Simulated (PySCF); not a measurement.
## Correlation energy of V⁺ (vanadium, charge +1)

[Ar] 3d3 4s1, high-spin 5F determinant (an excited configuration). Computed with PySCF 2.14 in dyall-av2z (16s12p7d2f, 101 functions), with the spin-free X2C one-electron Hamiltonian (Gaussian nucleus). Frozen: [Ar]; 4 electrons correlated; the 25 highest virtual orbitals of each spin left out.

| level | correlation energy (mhartree) |
| --- | --- |
| CCSD | -30.13 |
| (T) | -0.28 |
| CCSD(T) | -30.41 |

Diagnostics: T1 = 0.0070, D1 = 0.0112, largest double amplitude 0.020.

**Question.** Is a single reference adequate?

**Answer.** Yes: T1 lies below 0.03 and no double amplitude reaches 0.07.
